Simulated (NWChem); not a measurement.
# BH₂OClF₂; SMILES of its parts FB(F)Cl.O

```xyz
7

B      0.2675     0.2292     0.0037
F      0.7250     0.7537     1.1623
F      0.7649     0.7585    -1.1357
Cl    -0.0625    -1.5450    -0.0030
O     -1.3725     0.9867    -0.0278
H     -1.3480     1.6137    -0.7741
H     -1.4285     1.5206     0.7860
```
Atoms are numbered in this order, from 1.

Coordinates come from a B3LYP/6-31G* (spherical d) optimisation.

Give the principal values of the shielding tensors (ppm) of B1, F2, F3, Cl4, O5 from Hartree-Fock/6-31G* (spherical d), GIAO (NWChem), with their diamagnetic and paramagnetic parts as GIAO splits them.


| atom | σ11 | σ22 | σ33 | isotropic | diamagnetic | paramagnetic |
|---|---|---|---|---|---|---|
| B1 | 103.0 | 112.3 | 127.0 | 114.1 | 190.8 | -76.7 |
| F2 | 272.3 | 367.2 | 386.5 | 342.0 | 472.3 | -130.3 |
| F3 | 273.3 | 367.5 | 387.0 | 342.6 | 472.2 | -129.6 |
| Cl4 | 878.2 | 931.6 | 1092.1 | 967.3 | 1147.7 | -180.4 |
| O5 | 233.4 | 270.6 | 308.2 | 270.7 | 396.4 | -125.7 |
